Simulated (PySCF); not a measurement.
A species of formula C3H6O2Si has this rotational fingerprint, computed with PBE0-D3(BJ)/def2-SVP geometry optimisation, gas phase (PySCF 2.14.0):

| Item | Value |
| --- | --- |
| Rotational constants | A = 4493, B = 3614, C = 2103 MHz |
| Dipole components | \|μa\| = 0.91 D, \|μb\| = 0.14 D, \|μc\| = 0.51 D |
| Inertial defect | -12.04 u·Å² |
| κ | 0.26 |

**Question.** Which candidate fits, each taken in the one conformer that was computed?
A. `[O:1]=[C:2]1[O:3][CH2:4][CH2:5][SiH2:6]1` with O1–C2–O3–C4 174°, C2–O3–C4–C5 31°, O3–C4–C5–Si6 -36°, C4–C5–Si6–C2 25°
B. `[CH3:1][C:2]1=[CH:3][O:4][Si@H:5]1[OH:6]` with O4–Si5–O6–H 60°
C. `[O:1]=[C:2]1[CH2:3][O:4][CH2:5][SiH2:6]1` with O1–C2–C3–O4 167°, C2–C3–O4–C5 47°, C3–O4–C5–Si6 -52°, O4–C5–Si6–C2 33°
D. `[CH2:1]=[CH:2][SiH2:3][C:4](=[O:5])[OH:6]` with C1–C2–Si3–C4 130°, C2–Si3–C4–O5 15°, Si3–C4–O6–H -178°
E. `[CH:1]1=[CH:2][O:3][SiH2:4][O:5][CH2:6]1` with C1–C2–O3–Si4 8°, C2–O3–Si4–O5 -22°, O3–Si4–O5–C6 33°, Si4–O5–C6–C1 -26°
F. `[CH:1]#[C:2][Si@H:3]([OH:4])[O:5][CH3:6]` with C2–Si3–O4–H -56°, C2–Si3–O5–C6 -43°

**Answer.** E. It is C1=CO[SiH2]OC1, an asymmetric top. The candidates at the same level (rigid rotor, commonest isotopes):

```tsv
SMILES	A (MHz)	B (MHz)	C (MHz)	μa (D)	μb (D)	μc (D)	Δ (u·Å²)	point group	rotor
CC1=CO[Si@H]1O	4808	2451	1810	1.52	1.12	1.00	-32.08	C1	asymmetric top
O=C1COC[SiH2]1	4209	3013	1883	1.99	0.39	0.78	-19.40	C1	asymmetric top
C1=CO[SiH2]OC1	4493	3614	2103	0.91	0.14	0.51	-12.04	–	asymmetric top
C#C[Si@H](O)OC	3161	2624	1560	0.75	1.97	1.03	-28.52	C1	asymmetric top
C=C[SiH2]C(=O)O	6373	1565	1342	0.31	0.79	0.32	-25.59	C1	near-prolate asymmetric top
O=C1OCC[SiH2]1	4306	3068	1907	4.48	0.34	0.21	-17.11	C1	asymmetric top
```

`C=C[SiH2]C(=O)O` has B 57 % too low; `O=C1COC[SiH2]1` has B 17 % too low; `CC1=CO[Si@H]1O` has B 32 % too low; `C#C[Si@H](O)OC` has A 30 % too low; `O=C1OCC[SiH2]1` has B 15 % too low. No structure here is proved a minimum.

Timing: 6 timed runs behind this (PBE0-D3(BJ)/def2-SVP geometry optimisation; inputs of 12 atoms) took 46 to 91 s of wall time each (median 63 s), on one thread of various Arm Neoverse processors. The hosts were shared, so the times are rough.
